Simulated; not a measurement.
Compare A (`[SiH3]C1=C(Br)C1`) with its isomer B (`[SiH3]C#CCBr`).

Program: an electronic-structure code. Geometries: PBE0-D4/def2-TZVP. ΔE: electronic, gas phase. CBS: MP2 limit from def2 TZ/QZ plus the TZ coupled-cluster correction, frozen cores. Functionals use def2-TZVPP. B3LYP here is the variant with VWN-RPA as its local correlation; programs differ in this. For Br outer-core shells are correlated without core-valence functions, which leaves a few kJ/mol of doubt a bond. Scalar relativity is left out up to krypton.

A:

```xyz
10

Si   -0.0870   -1.3423   -1.0647
C     0.0754    0.1427   -0.0020
C     0.5189    1.3226    0.2888
Br    1.5507    2.7528   -0.2268
C    -0.3530    0.7890    1.3359
H    -1.5162   -1.5323   -1.4219
H     0.7235   -1.1731   -2.2959
H     0.3796   -2.5340   -0.3109
H     0.0801    0.4123    2.2621
H    -1.3720    1.1622    1.4353
```

B:

```xyz
10

Si    1.4354   -1.5583   -0.8404
C     0.2402   -0.3580   -0.1732
C    -0.5495    0.4423    0.2707
C    -1.4983    1.3828    0.7970
Br   -0.6722    3.1146    1.1796
H     2.0094   -1.0339   -2.1036
H     2.5197   -1.7771    0.1478
H     0.7388   -2.8412   -1.1062
H    -2.2999    1.5865    0.0885
H    -1.9236    1.0422    1.7398
```

Task: Which isomer does CCSD(T)/CBS put lower? Give the gap. (Best estimate.)

Result: The calculation gave: B, by 22.2 kcal/mol.

Task: Give E(B) − E(A) in kcal/mol with B3LYP-D4, B2PLYP, PBE-D4, B3LYP, ωB97M-V, CCSD(T)/def2-TZVPP, MP2/def2-TZVPP. (An estimate is asked.)

Result: the program gave: B3LYP-D4 -21.6, B2PLYP -22.9, PBE-D4 -16.1, B3LYP -22.5, ωB97M-V -20.4, CCSD(T)/def2-TZVPP -21.9, MP2/def2-TZVPP -21.2. None reverses the order clearly.

Largest T1 diagnostic: 0.010.

The D4 term adds +0.9 kcal/mol with B3LYP and +0.5 kcal/mol with PBE0; it sums over pairs of atoms, weighted by their polarisabilities, and B3LYP, whose exchange is more repulsive, gets the larger term. In def2-TZVPP, CCSD(T) changes the Hartree–Fock value by +5.9 kcal/mol (the triples alone add +0.8 kcal/mol) and MP2 changes it by +6.6 kcal/mol.

Wall times of runs on species here (10 atoms): PBE-D4/def2-TZVPP single point (2 runs), 2.8 to 3 s each; PBE0-D4/def2-TZVPP single point (2 runs), 4 to 4.1 s each; B3LYP-D4/def2-TZVPP single point (2 runs), 6.5 s each; wB97M-V/def2-TZVPP single point (2 runs), 15 s each; PBE0-D4/def2-TZVP relaxation (2 runs), 27 to 34 s each; CCSD(T)/def2-TZVPP single point (2 runs), 4 to 4.1 min each. They ran on 4 threads of Arm Neoverse V1. The hosts were shared with other jobs. The program was a development build.
